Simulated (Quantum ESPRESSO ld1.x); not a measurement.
Md45+, configuration [Kr] 4d10 4f9 5s1 (not the ground configuration). All-electron calculation, scalar-relativistic Kohn-Sham, LDA (Slater exchange, VWN5 correlation), spin-polarised, spherical densities, point nucleus; open shells are filled with parallel spins first. Program: ld1.x of Quantum ESPRESSO 7.5. Some entries of the table are withheld. Estimate them.

orbital  occ.  eigenvalue (eV)  <r^2> (bohr^2)
1s up       1          -148471       0.0001978
1s down     1          -148470       0.0001978
2s up       1         -30313.6        0.002918
2s down     1         -30312.6        0.002918
2p up       3         -24563.1        0.002774
2p down     3         -24562.2        0.002773
3s up       1         -9227.71         0.01867
3s down     1         -9219.05         0.01865
3p up       3         -7662.98         0.02088
3p down     3         -7653.56         0.02085
3d up       5         -6520.05         0.01749
3d down     5         -6512.40         0.01746
4s up       1         -3704.57         0.08056
4s down     1         -3692.19         0.08064
4p up       3         -3174.27         0.09477
4p down     3         -3162.74         0.09489
4d up       5         -2730.03         0.09854
4d down     5         -2718.53         0.09870
4f up       7              (1)         0.08579
4f down     2              (2)         0.08604
5s up       1         -1942.26          0.2642
5s down     0         -1932.64          0.2647
5p up       0         -1727.22          0.3091
5p down     0         -1718.00          0.3101
6s up       0         -1202.80             (3)
6s down     0         -1197.95             (4)

Answer. 
(1) 4f up eigenvalue (eV): -2308.55
(2) 4f down eigenvalue (eV): -2295.32
(3) 6s up <r^2> (bohr^2): 0.6648
(4) 6s down <r^2> (bohr^2): 0.6693

Run time: the run behind this took 0.98 s of wall time on one thread of Intel Xeon at 2.6 GHz. The host was shared with other jobs, which can slow a run.
